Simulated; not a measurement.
Species: hydrogen fluoride with 4 H2O, sum formula H9O4F, charge 0, multiplicity 1. 
Structure (B3LYP-D3(BJ)/def2-TZVP minimum search):
SMILES: F.O.O.O.O
```xyz
14

F      0.9727     1.3683    -1.4340
H     -0.0002     1.3593    -1.2700
O     -1.8006    -0.0199     1.3232
H     -1.1141    -0.7353     1.3400
H     -1.7328     0.4326     2.1693
O      2.0889    -0.8161    -0.3025
H      1.7377    -0.0358    -0.7789
H      2.9345    -0.5450     0.0671
O     -1.4388     1.2465    -0.9742
H     -1.6285     0.8231    -0.0925
H     -1.9799     2.0376    -1.0479
O      0.1688    -1.8392     1.3027
H     -0.0241    -2.7255     0.9824
H      0.9068    -1.4971     0.7425
```

Quantity: vertical ionisation energy (to the doublet state of charge +1; each state is the SCF solution reached for its spin), in eV. Correlated levels leave the core frozen unless marked. Open shells are spin-unrestricted. Spin-orbit coupling is left out. Non-relativistic. Basis-set limits of correlation are two-point, X^-3; Hartree-Fock from the larger set. [CCSD(T)-MP2]/basis is that difference in the basis named.

```
level                                                          program  vertical ionisation energy (eV)
-------------------------------------------------------------  -------  -------------------------------
SVWN5/def2-TZVPD                                               unnamed                              [?]
PBE/def2-TZVPD                                                 unnamed                            10.27
r2SCAN/def2-TZVPD                                              unnamed                              [?]
PBE0/def2-TZVPD                                                unnamed                            11.21
BHLYP/def2-TZVPD                                               unnamed                            11.98
wB97M-V/def2-TZVPD                                             unnamed                            11.91
wB97X-V/def2-TZVPD                                             unnamed                            11.95
B2PLYP/def2-TZVPD                                              unnamed                            12.20
SCS-MP2/aug-cc-pVDZ                                            unnamed                            12.28
SCS-MP2/aug-cc-pVTZ                                            unnamed                            12.44
CCSD/aug-cc-pVDZ                                               unnamed                            12.11
CCSD/aug-cc-pVTZ                                               unnamed                            12.22
RI-MP2/CBS(aug-cc-pVTZ,aug-cc-pVQZ)+[CCSD(T)-MP2]/aug-cc-pVTZ  unnamed                              [?]
```

### Question
What belongs in the gaps?

### Answer

- SVWN5/def2-TZVPD, vertical ionisation energy (eV): 10.50
- r2SCAN/def2-TZVPD, vertical ionisation energy (eV): 10.57
- RI-MP2/CBS(aug-cc-pVTZ,aug-cc-pVQZ)+[CCSD(T)-MP2]/aug-cc-pVTZ, vertical ionisation energy (eV): 12.43
